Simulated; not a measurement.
Results of a calculation; reference values are marked as such.
Ar4+, configuration [Ne] 3s2 3p2. Code: a radial shooting solver on a logarithmic mesh with Libxc functionals. Model: non-relativistic Kohn-Sham, r2SCAN, spin-unpolarised, spherical densities, point nucleus; meta-GGA in the generalised Kohn-Sham scheme.

Unscreened Slater integrals over Kohn-Sham orbitals (hartree). Empty in this configuration: 3d.

\begin{tabular}{lr}
integral & value \\ \hline
F0(3p,3p) & 0.67215 \\
F2(3p,3p) & 0.34496 \\
F0(3p,3s) & 0.69069 \\
G1(3p,3s) & 0.46517 \\
F0(3p,2p) & 0.90374 \\
F2(3p,2p) & 0.17525 \\
G0(3p,2p) & 0.070927 \\
G2(3p,2p) & 0.072299 \\
F0(3p,2s) & 0.88971 \\
G1(3p,2s) & 0.054417 \\
F0(3p,3d) & 0.63884 \\
F2(3p,3d) & 0.31964 \\
G1(3p,3d) & 0.39717 \\
G3(3p,3d) & 0.24599 \\
F0(3s,3s) & 0.71127 \\
F0(3s,2p) & 0.93792 \\
G1(3s,2p) & 0.076347 \\
F0(3s,2s) & 0.92717 \\
G0(3s,2s) & 0.061129 \\
F0(3s,3d) & 0.65587 \\
G2(3s,3d) & 0.30934 \\
F0(2p,2p) & 2.4414 \\
F2(2p,2p) & 1.1387 \\
F0(2p,2s) & 2.2899 \\
G1(2p,2s) & 1.3475 \\
F0(2p,3d) & 0.81452 \\
F2(2p,3d) & 0.14494 \\
G1(2p,3d) & 0.098515 \\
G3(2p,3d) & 0.055558 \\
F0(2s,2s) & 2.1900 \\
F0(2s,3d) & 0.81273 \\
G2(2s,3d) & 0.084125 \\
F0(3d,3d) & 0.61240 \\
F2(3d,3d) & 0.30495 \\
F4(3d,3d) & 0.19471 \\
\end{tabular}

Derived for the open shells (J is the average intra-shell exchange parameter used in DFT+U). 3p: J = F2/5 = 0.06899 hartree; in LS coupling 1D lies 6 F2/25 = 0.08279 hartree above 3P.

Time and hardware: the run behind this took 0.12 s (wall time) on one thread (processor not recorded).
